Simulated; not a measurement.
Species: the caesium ion Cs49+. Configuration: [He] 2s1.5 2p2 3s0.5 (fractional occupations, a model configuration). All-electron calculation, scalar-relativistic Kohn-Sham, LDA (Slater exchange, VWN5 correlation), spin-unpolarised, spherical densities, point nucleus. Program: a radial shooting solver on a logarithmic mesh with Libxc functionals.

Unscreened Slater integrals over Kohn-Sham orbitals (eV). Empty in this configuration: 3p.

| integral | value |
|---|---|
| F0(3s,3s) | 97.717 |
| F0(3s,2p) | 127.64 |
| G1(3s,2p) | 13.724 |
| F0(3s,2s) | 124.60 |
| G0(3s,2s) | 10.979 |
| F0(3s,1s) | 147.35 |
| G0(3s,1s) | 8.2222 |
| F0(3s,3p) | 99.852 |
| G1(3s,3p) | 63.398 |
| F0(2p,2p) | 266.85 |
| F2(2p,2p) | 127.54 |
| F0(2p,2s) | 243.74 |
| G1(2p,2s) | 136.87 |
| F0(2p,1s) | 360.68 |
| G1(2p,1s) | 71.614 |
| F0(2p,3p) | 134.81 |
| F2(2p,3p) | 36.177 |
| G0(2p,3p) | 14.226 |
| G2(2p,3p) | 16.009 |
| F0(2s,2s) | 229.38 |
| F0(2s,1s) | 322.78 |
| G0(2s,1s) | 33.219 |
| F0(2s,3p) | 130.27 |
| G1(2s,3p) | 11.496 |
| F0(1s,1s) | 986.64 |
| F0(1s,3p) | 156.82 |
| G1(1s,3p) | 18.564 |
| F0(3p,3p) | 102.53 |
| F2(3p,3p) | 51.217 |

Derived for the open shells (J is the average intra-shell exchange parameter used in DFT+U). 2p: J = F2/5 = 25.51 eV.

Run time: the calculation behind this needed 0.06 s of wall time on one thread (processor not recorded).
